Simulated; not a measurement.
C$_{2}$H$_{3}$AlFNO, SMILES `[CH3][Al]([F])[N]=C=O`, 9 atoms. Charge 0, multiplicity 1. All runs use 4 threads of an INTEL XEON PLATINUM 8581C on a shared host. Correlated methods freeze the cores.

Question: How many basis functions does each run have, and how long does it take? RKS ωB97X-V/def2-TZVPP energy; direct RPA on PBE orbitals/def2-TZVPP energy; RKS ωB97M-V/def2-QZVPP energy; RKS ωB97M-V/def2-SVP energy; RKS r2SCAN-D4/def2-TZVPP energy and forces; RHF-MP2/def2-QZVPP energy; RKS PBE0-D4/def2-QZVPP energy; RKS PBE0-D4/def2-TZVP frequencies; RKS PBE0-D4/def2-SVP energy; RKS ωB97M-V/def2-TZVPP energy and forces; RKS PBE0-D4/def2-TZVP relaxation (9 steps); RHF-CCSD(T)/def2-SVP energy. (Estimate.)

Answer: the program gave: Other jobs shared the machine, so times are rough.

```
                                level                   job  functions  wall time  peak host memory (GiB)
                 RKS PBE0-D4/def2-SVP                energy        103     0.45 s                    0.43
                 RKS ωB97M-V/def2-SVP                energy        103      1.6 s                    0.43
             RKS r2SCAN-D4/def2-TZVPP     energy and forces        239      1.9 s                    0.32
                 RHF-CCSD(T)/def2-SVP                energy        103      2.5 s                    0.48
direct RPA on PBE orbitals/def2-TZVPP                energy        239      2.5 s                    0.51
               RKS ωB97X-V/def2-TZVPP                energy        239      3.4 s                    0.68
               RKS PBE0-D4/def2-QZVPP                energy        445      4.5 s                     1.4
               RKS ωB97M-V/def2-TZVPP     energy and forces        239      4.9 s                    0.79
               RKS ωB97M-V/def2-QZVPP                energy        445      8.5 s                     1.7
                   RHF-MP2/def2-QZVPP                energy        445       16 s                     2.2
                RKS PBE0-D4/def2-TZVP  relaxation (9 steps)        210       17 s                    0.51
                RKS PBE0-D4/def2-TZVP           frequencies        210       68 s                    0.53
```

Wall-clock times of runs on this molecule (9 atoms): PBE0-D4/def2-SVP single point, 0.45 s; r2SCAN-D4/def2-TZVPP single point, 1.9 s; B97M-V/def2-TZVPP single point, 2.9 s; wB97M-V/def2-TZVPP single point, 4.9 s; MP2/def2-QZVPP single point, 16 s; PBE0-D4/def2-TZVP vibrational analysis, 68 s. They ran on 4 threads of Intel Xeon Platinum 8581C. The machines were shared with other jobs. The program was a development build.
